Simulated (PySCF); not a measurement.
**Level dependence for SMILES Cc1ccc([Se]C#N)cc1, C8H7NSe**

Geometry:
```
atom   x (Å)   y (Å)   z (Å)
  C1  -2.734  -0.667  -0.133
  C2  -1.308  -0.201  -0.139
  C3  -0.287  -0.988   0.406
  C4   1.036  -0.555   0.437
  C5   1.355   0.695  -0.089
 Se6   3.132   1.421  -0.107
  C7   4.002   0.010   0.656
  N8   4.578  -0.874   1.143
  C9   0.359   1.500  -0.645
 C10  -0.957   1.047  -0.664
 H11  -2.802  -1.756  -0.266
 H12  -3.223  -0.424   0.825
 H13  -3.320  -0.186  -0.930
 H14  -0.528  -1.972   0.817
 H15   1.809  -1.194   0.868
 H16   0.600   2.479  -1.068
 H17  -1.729   1.684  -1.105
```

Two-component X2C with spin–orbit coupling, PySCF, PBE0-D3(BJ)/def2-SVP geometry. At PBE/pcSseg-1 (x2c-TZVPall-2c with free s on Se), spin–orbit X2C: σ(Se, atom 6), ppm = 1689; σ(C5), ppm = 53.3; Vzz(Se, atom 6), au = -6.277.

How do these values move with PBE0/pcJ-1 (dyall-v2z on Se), spin–orbit X2C; B3LYP/pcJ-1 (dyall-v2z on Se), spin–orbit X2C; BHandHLYP/pcJ-1 (dyall-v2z on Se), spin–orbit X2C; KT2/pcJ-1 (dyall-v2z on Se), spin–orbit X2C; PBE/pcJ-1 (dyall-v2z on Se), spin–orbit X2C?

Results:


| level | σ(Se, atom 6), ppm | σ(C5), ppm | Vzz(Se, atom 6), au | basis functions |
| --- | --- | --- | --- | --- |
| PBE0/pcJ-1 (dyall-v2z on Se), spin–orbit X2C | 1741 | 57.2 | -6.716 | 396 |
| B3LYP/pcJ-1 (dyall-v2z on Se), spin–orbit X2C | 1675 | 50.4 | -6.849 | 396 |
| BHandHLYP/pcJ-1 (dyall-v2z on Se), spin–orbit X2C | 1767 | 56.8 | -7.134 | 396 |
| KT2/pcJ-1 (dyall-v2z on Se), spin–orbit X2C | 1725 | 67.9 | -6.312 | 396 |
| PBE/pcJ-1 (dyall-v2z on Se), spin–orbit X2C | 1666 | 52.2 | -6.421 | 396 |

σ(Se, atom 6), ppm: from 1666 (PBE/pcJ-1 (dyall-v2z on Se), spin–orbit X2C) to 1767 (BHandHLYP/pcJ-1 (dyall-v2z on Se), spin–orbit X2C). σ(C5), ppm: from 50.4 (B3LYP/pcJ-1 (dyall-v2z on Se), spin–orbit X2C) to 67.9 (KT2/pcJ-1 (dyall-v2z on Se), spin–orbit X2C). Vzz(Se, atom 6), au: from -7.134 (BHandHLYP/pcJ-1 (dyall-v2z on Se), spin–orbit X2C) to -6.277 (PBE/pcSseg-1 (x2c-TZVPall-2c with free s on Se), spin–orbit X2C).

Timing: 6 timed runs behind this (inputs of 17 atoms) needed 2 to 11 min of wall time each (median 6.2 min), on one thread of Arm Neoverse V2. Among them: KT2/pcJ-1 Se:dyall-v2z NMR shielding, 2.6 min; PBE/pcJ-1 Se:dyall-v2z NMR shielding, 3.6 min; B3LYP/pcJ-1 Se:dyall-v2z NMR shielding, 8.7 min; BHandHLYP/pcJ-1 Se:dyall-v2z NMR shielding, 10 min; PBE0/pcJ-1 Se:dyall-v2z NMR shielding, 11 min. This isn't a like-for-like benchmark. The hosts were shared, so the times are rough.
